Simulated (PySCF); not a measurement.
Gas-phase reaction: 2 BrF + Br2 + 2 C2F5 ⇌ 4 CF3Br

Computed with PySCF and rigid-rotor harmonic-oscillator thermochemistry at 1 bar. † marks an energy on the PBE0/def2-TZVP geometry and frequencies; other levels use their own. MP2 and CCSD(T) freeze the core. 6-31G* has spherical d functions here. Open shells (unrestricted): C2F5 (multiplicity 2); the rest are closed-shell singlets. B3LYP is the form with VWN-RPA correlation. Br: all electrons, no relativistic terms. C2F5: computed as isolated molecules; such fragments, hydroxides, amides, oligomers or adducts are transient or little studied in the gas. MP2 isn't extrapolated to the basis-set limit; its ΔH°(298 K) is -800.3 kJ in def2-SVP and -791.4 kJ in def2-TZVPP. CCSD(T) isn't extrapolated to the basis-set limit. The harmonic model lacks anharmonicity and excited electronic states, which grow with temperature; levels with a mode under 35 cm⁻¹ are left out. Internal rotation in C2F5 is treated as a harmonic vibration of one conformer, which makes the entropy rough.

```json
[
 {"level": "B3LYP/6-31G*", "ΔE electronic, kJ": "-724", "ΔH°(298 K), kJ": "-717", "ΔS°(298 K), J/K": "-197", "ΔG°(1600 K), kJ": "-400"},
 {"level": "BLYP/def2-TZVP†", "ΔE electronic, kJ": "-648", "ΔH°(298 K), kJ": "-643", "ΔS°(298 K), J/K": "-193", "ΔG°(1600 K), kJ": "-331"},
 {"level": "CCSD(T)/def2-SVP†", "ΔE electronic, kJ": "-756", "ΔH°(298 K), kJ": "-750", "ΔS°(298 K), J/K": "-193", "ΔG°(1600 K), kJ": "-439"},
 {"level": "HF/6-31G*", "ΔE electronic, kJ": "-651", "ΔH°(298 K), kJ": "-644", "ΔS°(298 K), J/K": "-197", "ΔG°(1600 K), kJ": "-324"},
 {"level": "MP2/def2-TZVPP†", "ΔE electronic, kJ": "-797", "ΔH°(298 K), kJ": "-791", "ΔS°(298 K), J/K": "-193", "ΔG°(1600 K), kJ": "-480"},
 {"level": "PBE0/def2-SVP†", "ΔE electronic, kJ": "-773", "ΔH°(298 K), kJ": "-768", "ΔS°(298 K), J/K": "-193", "ΔG°(1600 K), kJ": "-457"},
 {"level": "r2SCAN/def2-TZVP†", "ΔE electronic, kJ": "-734", "ΔH°(298 K), kJ": "-728", "ΔS°(298 K), J/K": "-193", "ΔG°(1600 K), kJ": "-417"},
 {"level": "ωB97M-V/def2-TZVP†", "ΔE electronic, kJ": "-745", "ΔH°(298 K), kJ": "-740", "ΔS°(298 K), J/K": "-193", "ΔG°(1600 K), kJ": "-429"}
]
```
ΔH° is lowest at MP2/def2-TZVPP† and highest at BLYP/def2-TZVP†. No reference value is set beside these.
